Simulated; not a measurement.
The same redistribution along the group F, Cl, Br, I.

Isolated molecules relaxed with PBE0-D4/def2-TZVP; ΔE leaves out vibrations. CBS: MP2 limit from def2 TZ/QZ plus the TZ coupled-cluster correction, frozen cores. This one scheme is used for every species. Functionals use def2-TZVPP. def2 core potentials past Kr. For Br, I outer-core shells are correlated without core-valence functions, which leaves a few kJ/mol of doubt a bond. Scalar relativity is left out up to krypton.

| reaction | MP2/CBS(def2) (kcal/mol) | r2SCAN-D4 (kcal/mol) | CCSD(T)/CBS(def2) (kcal/mol) |
| --- | --- | --- | --- |
| `[F][Al]([F])[F]` + `C[SiH3]` → `[CH3][Al]([F])[F]` + `F[SiH3]` | 8.6 | 8.1 | 8.3 |
| aluminium trichloride + `C[SiH3]` → `[CH3][Al]([Cl])[Cl]` + `[SiH3]Cl` | 12.1 | 12.4 | 12.2 |
| `[Br][Al]([Br])[Br]` + `C[SiH3]` → `[CH3][Al]([Br])[Br]` + `[SiH3]Br` | 13.0 | 12.7 | 12.8 |
| `[I][Al]([I])[I]` + `C[SiH3]` → `[CH3][Al]([I])[I]` + `[SiH3]I` | 14.2 | 13.1 | 13.5 |

Largest T1 diagnostic: 0.013, for `[F][Al]([F])[F]`.

Wall times of runs on species here: PBE0-D4/def2-TZVP vibrational analysis (12 runs), 7.5 s to 1.8 min each. They ran on 2 to 4 threads of various AMD EPYC and Arm Neoverse processors (where recorded). Some shared hosts; development build.
